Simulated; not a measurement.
Q: Coulomb parameter of the 5d shell of the rhenium ion Re3+ in the model configuration [Xe] 4f14 5d3 6p1, as a second difference U = [E(n + 0.25) + E(n - 0.25) - 2 E(n)] / (0.25)^2 with all orbitals relaxed. "Bare": the charge of the atom changes with n. "Screened": the 6p shell takes up the change at fixed total charge, which measures U(5d,5d) + U(6p,6p) - 2 U(5d,6p). Calculated with a radial shooting solver on a logarithmic mesh with Libxc functionals: scalar-relativistic Kohn-Sham, r2SCAN, spin-unpolarised, spherical densities, finite nucleus; meta-GGA in the generalised Kohn-Sham scheme; Fermi nuclear charge, rms radius 5.3698 fm. Estimate both.

A: U(bare) = 12.411 eV, U(screened by 6p) = 1.679 eV, against the Slater integral F0(5d,5d) = 15.173 eV with frozen orbitals.

Time and hardware: 5 timed runs behind this took 0.1 to 0.12 s of wall time each (median 0.1 s), on one thread (processor not recorded).
